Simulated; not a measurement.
Gas-phase electronic energies from the program, PBE0-D4/def2-TZVP geometries. CCSD(T)/CBS adds triple-zeta CCSD(T) − MP2 to the extrapolated MP2 energy (def2 sets, frozen cores). This one scheme is used for every species. Functionals use def2-TZVPP. B3LYP here is the variant with VWN-RPA as its local correlation; programs differ in this. One conformer a species, not always the lowest.

`CC(C)=CBF` + ethanol → `CCOBF` + isobutene  (ligand exchange at a B–C bond)

| level | ΔE (kcal/mol) | difference from CCSD(T)/CBS |
| --- | --- | --- |
| PBE-D4 | -27.7 | 2.2 |
| r2SCAN-D4 | -29.3 | 0.6 |
| PBE0-D4 | -28.4 | 1.5 |
| B3LYP-D4 | -29.8 | 0.1 |
| ωB97X-V | -29.7 | 0.2 |
| PBE | -27.9 | 2.0 |
| r2SCAN | -29.4 | 0.5 |
| PBE0 | -28.5 | 1.4 |
| B3LYP | -30.2 | -0.3 |
| HF/def2-TZVPP | -32.2 | -2.3 |
| CCSD(T)/def2-TZVPP | -30.4 | -0.5 |
| HF/def2-QZVPP | -32.3 | -2.4 |
| MP2/def2-QZVPP | -30.1 | -0.2 |
| SCS-MP2/def2-QZVPP | -30.6 | -0.7 |
| HF/CBS(def2) | -32.3 | -2.4 |
| MP2/CBS(def2) | -29.8 | 0.1 |
| CCSD(T)/CBS | -29.9 | 0 |

Largest T1 diagnostic among the species: 0.012.

In def2-TZVPP, CCSD(T) changes the Hartree–Fock value by +1.8 kcal/mol (the triples alone add +0.4 kcal/mol) and MP2 changes it by +1.9 kcal/mol.

CCSD(T)/CBS has its own doubt, a few kJ/mol and more with outer-core shells, so smaller differences from it don't rank the levels.

Wall times of runs on species here (9 to 14 atoms): PBE-D4/def2-TZVPP single point (4 runs), 1.8 to 3.6 s each; r2SCAN-D4/def2-TZVPP single point (4 runs), 3.1 to 6.5 s each; MP2/def2-QZVPP single point (3 runs), 15 to 40 s each; CCSD(T)/def2-TZVPP single point (4 runs), 30 s to 18 min each. They ran on 2 to 4 threads of Arm Neoverse V1 (where recorded). Some hosts were shared, so the times are rough. The program was a development build.
